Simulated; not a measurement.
Reaction (formal exchange of groups at a Ge–O bond): `B[O][GeH3]` + `N=CS` → `N=[C](S)[GeH3]` + `BO`

Computed with an electronic-structure code on PBE0-D4/def2-TZVP structures; ΔE is electronic, products minus reactants. CCSD(T)/CBS adds triple-zeta CCSD(T) − MP2 to the extrapolated MP2 energy (def2 sets, frozen cores). This one scheme is used for every species. DFT in def2-TZVPP. For Ge outer-core shells are correlated without core-valence functions, which leaves a few kJ/mol of doubt a bond. Scalar relativity is left out up to krypton. One conformer a species, not always the lowest.

| level | ΔE (kJ/mol) |
| --- | --- |
| PBE-D4 | 30.4 |
| PBE0-D4 | 34.8 |
| ωB97M-V | 41.4 |
| B2PLYP | 44.9 |
| HF/def2-TZVPP | 63.6 |
| SCS-MP2/def2-TZVPP | 45.1 |
| CCSD(T)/def2-TZVPP | 39.9 |
| MP2/CBS(def2) | 35.2 |

What does CCSD(T)/CBS give? (An estimate is asked.)

Computed: +36.2 kJ/mol. The listed levels differ from it by -5.8, -1.4, 5.2, 8.7, 27.4, 8.9, 3.7, -1.0 kJ/mol.

Largest T1 diagnostic among the species: 0.014.

The D4 term adds −5.4 kJ/mol with B3LYP and −2.9 kJ/mol with PBE0; it sums over pairs of atoms, weighted by their polarisabilities, and B3LYP, whose exchange is more repulsive, gets the larger term. In def2-TZVPP, CCSD(T) changes the Hartree–Fock value by −23.7 kJ/mol (the triples alone add −3.6 kJ/mol) and MP2 changes it by −24.6 kJ/mol.

B3LYP here is the variant with VWN-RPA as its local correlation; programs differ in this.

CCSD(T)/CBS has its own doubt, a few kJ/mol and more with outer-core shells, so smaller differences from it don't rank the levels.

Wall times of runs on species here (5 to 9 atoms): PBE-D4/def2-TZVPP single point (4 runs), 0.75 to 2.6 s each on 2 to 4 threads; wB97M-V/def2-TZVPP single point (4 runs), 2.7 to 11 s each on 2 to 4 threads; PBE0-D4/def2-TZVP relaxation (4 runs), 3.9 to 73 s each on 2 to 4 threads; PBE0-D4/def2-TZVP vibrational analysis (2 runs), 13 to 89 s each on 2 threads. They ran on various AMD EPYC and Arm Neoverse processors (where recorded). Some hosts were shared, so the times are rough. The program was a development build.
